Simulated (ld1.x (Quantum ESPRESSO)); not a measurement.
**Varying the TM potential for Np**

Base potential:

| Property | Result |
| --- | --- |
| Element | neptunium (Np) |
| Generator | ld1.x (Quantum ESPRESSO) 7.5 |
| Type | norm-conserving Troullier–Martins (Kleinman–Bylander form) |
| Functional | PBEsol |
| Relativity | fully relativistic |
| Frozen core | [Xe] 4f14 5d10 |
| Valence charge | 15 |
| Reference configuration | 5f4 6s2 6p6 6d1 7s0 7p0 (charge +2) |
| Partial waves | 6p (bound): rc 2.30 bohr; 6d (bound): rc 3.85 bohr; 5f (bound): rc 1.40 bohr; 6s (bound): rc 2.15 bohr |
| Local potential | the s channel |
| Core correction | none |

Open shells are filled in proportion to 2j + 1 (rel_dist='average').

All-electron outer shells of the reference configuration (PBEsol, scalar-relativistic, ld1.x):

```csv
shell,level (eV),outermost node (bohr),outermost maximum (bohr)
5p,-230.56,0.40,0.69
5d,-117.89,0.42,0.78
6s,-63.34,0.76,1.32
6p,-37.29,0.87,1.58
5f,-17.53,0.43,1.02
7s,-15.08,1.69,3.13
6d,-14.29,1.04,2.24
7p,-10.07,2.10,4.02
```

Cutoffs, loose and tight: the cutoffs (Ry, on a coarse ladder) from which the occupation-weighted sum of valence levels, in a spherical-Bessel basis at the reference potential, stays within 10 and 1 mRy of its value at 400 Ry. They do not see the model core or the augmentation charge, which bear on the density cutoff. Test errors are all-electron minus pseudo excitation energies from the reference, over the configurations 5f4 6s2 6p6 6d1 7s2 7p0; 5f4 6s2 6p6 6d1 7s1 7p0; 5f4 6s2 6p6 6d0 7s0 7p0; 5f5 6s2 6p6 6d0 7s1 7p0; 5f5 6s2 6p6 6d0 7s2 7p0; 5f4 6s2 6p6 6d1 7s1.5 7p0; 5f4 6s2 6p6 6d1 7s0 7p1. A dash means not determined; rows that change the core or the reference have their own tests. The largest error is taken over the tests solved by every variant that gives reliable tests at all: 5f4 6s2 6p6 6d0 7s0 7p0; 5f4 6s2 6p6 6d1 7s1 7p0; 5f4 6s2 6p6 6d1 7s2 7p0; 5f5 6s2 6p6 6d0 7s1 7p0.

A true bound ghost makes a file unfit for plane-wave use even where its test errors are small: the radial tests pick states by their node count and pass the ghost by. Where a test does run into it, the solver fails or the error is huge.

Cutoffs are not given where the Bessel-basis levels miss the radial ones by over 6 mRy, ghosts where they miss by over 20 mRy; a channel whose overlap is not positive is not tested.

```csv
change,outcome,bound ghosts,largest test error (meV)
base,generated,not determined,+1881
wave 6d (bound): rc 3.85 bohr becomes 6d (bound): rc 3.20 bohr,generated,not determined,+1883
reference 5f4 6s2 6p6 6d1 7s2 7p0,failed: the pseudo-atom did not reach self-consistency,–,–
"all radii scaled by about 1.19 (s 2.56, p 2.74, d 4.60, f 1.66 bohr)",generated,p1/2,+5436
wave 5f (bound): rc 1.40 bohr becomes 5f (bound): rc 1.24 bohr,generated,not determined,+1880
functional PBE,failed: run_pseudo: Errors in PS-KS equation,–,–
wave 6p (bound): rc 2.30 bohr becomes 6p (bound): rc 2.24 bohr,generated,not determined,+1881
```

Question: What comes out with this change to the base: wave 6s (bound): rc 2.15 bohr becomes 6s (bound): rc 2.32 bohr?

Answer: outcome: generated; bound ghosts: not determined; largest test error (meV): +3149.

Time and hardware: 8 timed runs behind this (2 unconverged or failed) lasted 0.87 to 10 s of wall time each (median 6.7 s), on one thread (processor not recorded).
